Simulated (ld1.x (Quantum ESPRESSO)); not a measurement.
**Pseudopotential generation for Cf: PAW, LDA (PZ), scalar-relativistic.**

californium (Cf), PAW, made with ld1.x (Quantum ESPRESSO) 7.5 (LDA (PZ), scalar-relativistic). Core [Xe] 4f14 5d10, reference 5f10 6s2 6p6 6d0 7s1 7p1. Waves: 6s (bound): rcut 1.92, rcutus 2.32 bohr; 7s (bound): rcut 1.92, rcutus 2.32 bohr; 6p (bound): rcut 2.50, rcutus 3.02 bohr; 7p (bound): rcut 2.50, rcutus 3.02 bohr; 6d (bound, empty): rcut 2.44, rcutus 3.14 bohr; 6d channel at 0.35 Ry: rcut 2.44, rcutus 3.14 bohr; 5f (bound): rcut 1.92, rcutus 2.14 bohr; 5f channel at 0.35 Ry: rcut 1.92, rcutus 2.14 bohr. Local part: all-electron potential smoothed inside 2.32 bohr (lloc = -2). Core correction: a·sin(br)/r model core inside 1.35 bohr. Augmentation charge: PSQ, inside the norm-conserving radii.

All-electron outer shells of the reference configuration (LDA (PZ), scalar-relativistic, ld1.x):

| shell | level (eV) | outermost node (bohr) | outermost maximum (bohr) |
| --- | --- | --- | --- |
| 5p | -263.98 | 0.37 | 0.63 |
| 5d | -128.27 | 0.39 | 0.71 |
| 6s | -58.42 | 0.69 | 1.18 |
| 6p | -26.18 | 0.79 | 1.44 |
| 5f | -6.04 | 0.38 | 0.87 |
| 7s | -5.32 | 1.56 | 3.17 |
| 6d | -2.23 | 0.94 | 2.32 |
| 7p | -1.74 | 2.03 | 4.84 |

Calculated quality:

- Cutoffs needed: 30 Ry and 50 Ry (the cutoffs (Ry, on a coarse ladder) from which the occupation-weighted sum of valence levels, in a spherical-Bessel basis at the reference potential, stays within 10 and 1 mRy of its value at 400 Ry)
- Ghost test: no extra level below or beside the all-electron valence levels (s, p, d, f tested) (spherical-Bessel basis up to 400 Ry, 20 bohr box)
- Configuration tests: test run stopped at test 5 of 9 (negative rho)
- Lowest eigenvalue of the overlap operator: 0.06 (s channel)
- Density cutoff estimated by the generator: 162 Ry

Generation and tests took about 5.1 s on one core of a shared server CPU.
